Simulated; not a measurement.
`C[CH2][In]([F])[SH]` + `C[N](C)[Zr]([F])([F])[NH]C(C)(C)C` → `C[CH2][In]([SH])[N](C)C` + `CC(C)(C)[NH][Zr]([F])([F])[F]`  (redistribution)

Calculated with an electronic-structure code (gas phase, PBE0-D4/def2-TZVP geometries, no zero-point term in ΔE). CCSD(T)/CBS is the MP2 limit (def2-TZVPP, def2-QZVPP) plus CCSD(T) − MP2 in def2-TZVPP, frozen cores. Functionals use def2-TZVPP. B3LYP here is the variant with VWN-RPA as its local correlation; programs differ in this. Elements past krypton have def2 core potentials. For In, Zr outer-core shells are correlated without core-valence functions, which leaves a few kJ/mol of doubt a bond. One conformer a species, not always the lowest.

`C[CH2][In]([F])[SH]`:

Cartesian coordinates in Å:
```
C 0.996 1.140 -0.179
C -0.480 0.928 0.113
In -1.089 -1.128 0.199
F -2.975 -1.504 0.576
S 0.045 -3.198 -0.069
H 1.237 2.207 -0.209
H 1.289 0.717 -1.143
H 1.635 0.687 0.583
H -0.772 1.361 1.072
H -1.116 1.391 -0.646
H 1.229 -2.602 -0.298
```

`C[N](C)[Zr]([F])([F])[NH]C(C)(C)C`:

Z-matrix (Å, degrees):
```
Zr
F 1 1.924
N 1 2.022 2 108.1
C 1 3.254 2 154.5 3 -137.1
C 1 3.189 2 115.0 3 -19.1
F 1 1.932 2 111.0 3 117.5
C 1 3.174 2 128.3 3 -123.6
C 1 2.914 2 95.5 3 24.6
N 1 2.026 2 108.8 3 -116.1
H 1 2.670 2 89.7 3 -112.3
H 4 1.092 3 148.6 1 -170.5
H 4 1.095 1 72.7 2 142.4
H 4 1.094 1 68.2 2 -98.5
H 5 1.091 1 83.2 2 -106.8
H 5 1.100 1 122.9 2 -0.0
H 5 1.100 1 122.6 2 146.0
C 7 1.527 1 124.9 2 86.1
C 7 1.527 1 118.0 2 -60.7
H 8 1.099 1 125.1 2 -37.7
H 8 1.099 1 125.3 2 158.3
H 8 1.099 1 71.7 2 60.5
H 17 1.093 7 111.1 1 152.0
H 17 1.094 7 110.7 1 -88.3
H 17 1.092 7 110.6 1 31.5
H 18 1.094 7 110.6 1 90.7
H 18 1.092 7 110.5 1 -28.9
H 18 1.093 7 111.2 1 -149.4
```

`C[CH2][In]([SH])[N](C)C`:

Z-matrix (Å, degrees):
```
C
C 1 1.524
H 1 1.093 2 112.0
H 1 1.095 2 111.1 3 119.7
H 1 1.093 2 112.1 3 -120.5
In 2 2.154 1 113.6 3 61.6
H 2 1.092 1 111.1 3 -59.6
H 2 1.093 1 110.8 3 -178.2
N 6 2.020 2 120.6 1 67.9
S 6 2.396 2 124.4 1 -110.7
C 9 1.438 6 121.6 2 2.5
C 9 1.435 6 125.8 2 -177.2
H 10 1.343 6 94.6 2 180.0
H 11 1.102 9 112.0 6 -119.4
H 11 1.094 9 111.3 6 0.8
H 11 1.102 9 111.9 6 120.8
H 12 1.092 9 111.3 6 -0.0
H 12 1.102 9 111.9 6 -120.1
H 12 1.102 9 111.9 6 120.0
```

`CC(C)(C)[NH][Zr]([F])([F])[F]`:

Z-matrix (Å, degrees):
```
Zr
N 1 2.011
C 1 3.140 2 21.4
F 1 1.904 2 106.0 3 -179.9
C 1 3.187 2 49.3 3 -0.0
F 1 1.915 2 109.7 3 -59.1
F 1 1.915 2 109.7 3 59.3
H 1 2.670 2 19.2 3 180.0
C 3 1.526 1 121.5 2 74.2
C 3 1.526 1 121.6 2 -74.1
H 5 1.095 1 70.3 2 120.0
H 5 1.091 2 146.0 1 -180.0
H 5 1.095 1 70.3 2 -119.9
H 9 1.093 3 111.0 1 149.1
H 9 1.094 3 110.6 1 -91.2
H 9 1.092 3 110.5 1 28.6
H 10 1.092 3 110.5 1 -28.6
H 10 1.093 3 111.0 1 -149.1
H 10 1.094 3 110.6 1 91.2
```

```tsv
level	ΔE (kJ/mol)	difference from CCSD(T)/CBS
revPBE-D4	-40.0	7.6
B3LYP-D4	-41.7	5.9
r2SCAN0-D4	-45.0	2.6
ωB97X-V	-49.0	-1.4
r2SCAN	-44.9	2.7
B3LYP	-44.5	3.1
r2SCAN0	-46.4	1.2
RPA@PBE/def2-TZVPP	-45.1	2.5
SCS-MP2/def2-TZVPP	-47.3	0.3
CCSD/def2-TZVPP	-47.8	-0.2
CCSD(T)/def2-TZVPP	-46.9	0.7
HF/def2-QZVPP	-47.7	-0.1
MP2/def2-QZVPP	-48.8	-1.2
SCS-MP2/def2-QZVPP	-47.9	-0.3
HF/CBS(def2)	-47.7	-0.1
MP2/CBS(def2)	-49.0	-1.4
CCSD(T)/CBS	-47.6	0
```

Largest T1 diagnostic among the species: 0.015.

Leaving LDA and LC-ωPBE aside and taking each functional with its dispersion term where it has one, the values, not all of them listed here, spread over 9.6 kJ/mol, from ωB97X-V to BLYP-D4. LDA lies −6.4 kJ/mol from PBE without D4. From BLYP to BHLYP (50 % exact exchange), in def2-TZVPP and without D4, ΔE moves by −3.7 kJ/mol.

CCSD(T)/CBS has its own doubt, a few kJ/mol and more with outer-core shells, so smaller differences from it don't rank the levels.

Wall times of runs on species here (11 to 27 atoms): BLYP-D4/def2-TZVPP single point (4 runs), 2.3 to 16 s each on 2 to 11 threads, plus one NVIDIA H100 GPU for 3 of the runs; PBE0-D4/def2-TZVPP single point (4 runs), 2.1 to 13 s each on 2 to 11 threads, plus one NVIDIA H100 GPU for 3 of the runs; LC-wPBE/def2-TZVPP single point (3 runs), 2.3 to 13 s each on one NVIDIA H100 GPU, with 2 to 11 threads; wB97X-V/def2-TZVPP single point (4 runs), 3 to 17 s each on 2 to 11 threads, plus one NVIDIA H100 GPU for 3 of the runs; CCSD(T)/def2-TZVPP single point (4 runs), 38 s to 9.9 min each on 2 to 11 threads, plus one NVIDIA H100 GPU for 3 of the runs; PBE0-D4/def2-TZVP vibrational analysis, 6.2 min on 4 threads. The processor was AMD EPYC 7R13 (where recorded). Some hosts and some GPUs were shared, so the times are rough. The program was a development build.
